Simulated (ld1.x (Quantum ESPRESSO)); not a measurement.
actinium, TM: configuration errors across variants

| Item | Value |
| --- | --- |
| Element | actinium (Ac) |
| Generator | ld1.x (Quantum ESPRESSO) 7.5 |
| Type | norm-conserving Troullier–Martins (Kleinman–Bylander form) |
| Functional | PBE |
| Relativity | scalar-relativistic |
| Frozen core | [Xe] 4f14 5d10 6s2 |
| Valence charge | 9 |
| Reference configuration | 5f0 6p6 6d1 7s1 7p0 (charge +1) |
| Partial waves | 6p (bound): rc 2.30 bohr; 6d (bound): rc 3.05 bohr; 5f (bound, empty): rc 1.65 bohr; 7s (bound): rc 2.70 bohr |
| Local potential | the s channel |
| Core correction | none |

All-electron excitation energies from the reference (eV): (1) 5f0 6p6 6d1 7s2 7p0 -6.259; (2) 5f0 6p6 6d1 7s0 7p0 11.250; (3) 5f0 6p6 6d0 7s0 7p0 28.331; (4) 5f0 6p6 6d1 7s1 7p1 -3.419; (5) 5f0 6p6 6d1 7s0 7p2 -0.436; (6) 5f0 6p6 6d1 7s1.5 7p0 -3.721.

Tests that are not counted but printed errors over 1 eV. “base”: 5f1 6p6 6d0 7s2 7p0 (solver errors, printed error -458 eV). “core correction a·sin(br)/r model core inside 0.70 bohr”: 5f1 6p6 6d0 7s2 7p0 (solver errors, printed error -905 eV). “core correction a·sin(br)/r model core inside 0.98 bohr”: 5f1 6p6 6d0 7s2 7p0 (pseudo-atom not self-consistent, printed error -905 eV). “core correction a·sin(br)/r model core inside 1.12 bohr”: 5f1 6p6 6d0 7s2 7p0 (pseudo-atom not self-consistent, printed error -907 eV). “core correction a·sin(br)/r model core inside 1.30 bohr”: 5f1 6p6 6d0 7s2 7p0 (pseudo-atom not self-consistent, printed error -904 eV).

A true bound ghost makes a file unfit for plane-wave use even where its test errors are small: the radial tests pick states by their node count and pass the ghost by. Where a test does run into it, the solver fails or the error is huge.

Errors AE − PS in meV (a dash: test not solved or not reliable):

| change | (1) | (2) | (3) | (4) | (5) | (6) | bound ghosts |
| --- | --- | --- | --- | --- | --- | --- | --- |
| base | +19 | +32 | +44 | -150 | -334 | +6.5 | s (extra level of the local part) |
| core correction a·sin(br)/r model core inside 0.70 bohr | +15 | -14 | -41 | -155 | -374 | +4.9 | s (extra level of the local part) |
| core correction a·sin(br)/r model core inside 0.98 bohr | +15 | -14 | -41 | -155 | -374 | +4.9 | s (extra level of the local part) |
| core correction a·sin(br)/r model core inside 1.12 bohr | +15 | -14 | -41 | -155 | -374 | +4.9 | s (extra level of the local part) |
| core correction a·sin(br)/r model core inside 1.30 bohr | +15 | -14 | -40 | -155 | -373 | +4.9 | s (extra level of the local part) |
| core correction a·sin(br)/r model core inside 1.56 bohr | +15 | -13 | -40 | -155 | -373 | +4.9 | s (extra level of the local part) |
| core correction a·sin(br)/r model core inside 1.94 bohr | +15 | -11 | -39 | -155 | -371 | +4.9 | s (extra level of the local part) |

Problem. Give the same row for: core correction a·sin(br)/r model core inside 1.80 bohr.

Solution. +15, -12, -39, -155, -372, +4.8; bound ghosts: s (extra level of the local part). Not counted: 5f1 6p6 6d0 7s2 7p0 (pseudo-atom not self-consistent, printed error -906 eV).

Time and hardware: 8 timed runs behind this took 5.1 to 7.5 s of wall time each (median 6.4 s), on one thread (processor not recorded).
